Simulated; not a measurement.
One change: `C[S][Zr]([Cl])([S]C)[S]C` becomes `C[S][Hf]([Cl])([S]C)[S]C`.

PBE0-D4/def2-TZVP geometries, multiplicity 1. Each molecule was computed in one conformer, which needn't be the lowest. `C[S][Zr]([Cl])([S]C)[S]C` holds a close contact that its SMILES doesn't draw: H···Zr 2.66 Å. `C[S][Hf]([Cl])([S]C)[S]C` holds a close contact that its SMILES doesn't draw: H···Hf 2.72 Å.

Elements past krypton have def2 core potentials.

```
                               property  `C[S][Zr]([Cl])([S]C)[S]C`
      HOMO energy (PBE/def2-TZVPP) / eV                       -6.07
  LUMO energy (ωB97M-V/def2-TZVPP) / eV                       -0.20
  HOMO energy (ωB97M-V/def2-TZVPP) / eV                       -9.33
HOMO–LUMO gap (ωB97M-V/def2-TZVPP) / eV                        9.13
   HOMO–LUMO gap (PBE0/def2-TZVPP) / eV                        5.07
     LUMO energy (PBE0/def2-TZVPP) / eV                       -2.14
```

Question: Give the same properties after the change, and the shifts. (Estimate.)

Answer: The calculation gave: 
| property | `C[S][Hf]([Cl])([S]C)[S]C` | shift |
| --- | --- | --- |
| HOMO energy (PBE/def2-TZVPP) / eV | -5.89 | 0.18 |
| LUMO energy (ωB97M-V/def2-TZVPP) / eV | 0.14 | 0.34 |
| HOMO energy (ωB97M-V/def2-TZVPP) / eV | -9.16 | 0.17 |
| HOMO–LUMO gap (ωB97M-V/def2-TZVPP) / eV | 9.30 | 0.17 |
| HOMO–LUMO gap (PBE0/def2-TZVPP) / eV | 5.19 | 0.12 |
| LUMO energy (PBE0/def2-TZVPP) / eV | -1.85 | 0.29 |

With PBE0 the HOMO rises by 0.17 eV and the LUMO rises by 0.29 eV, so the gap widens by about 0.12 eV. PBE moves the HOMO by 0.18 eV and ωB97M-V by 0.17 eV.

Positive LUMOs are unbound, so they and the gaps depend on the basis.

Wall times of runs on species here (17 atoms): PBE0-D4/def2-TZVPP single point (2 runs), 3.5 to 4 s each; B97M-V/def2-TZVPP single point (2 runs), 3.9 to 4.5 s each; wB97M-V/def2-TZVPP single point (2 runs), 7.5 s each; PBE0-D4/def2-TZVP relaxation (2 runs), 71 to 80 s each. They ran on one NVIDIA H100 GPU, with 4 threads of AMD EPYC 7R13. The hosts and some GPUs were shared with other jobs. The program was a development build.
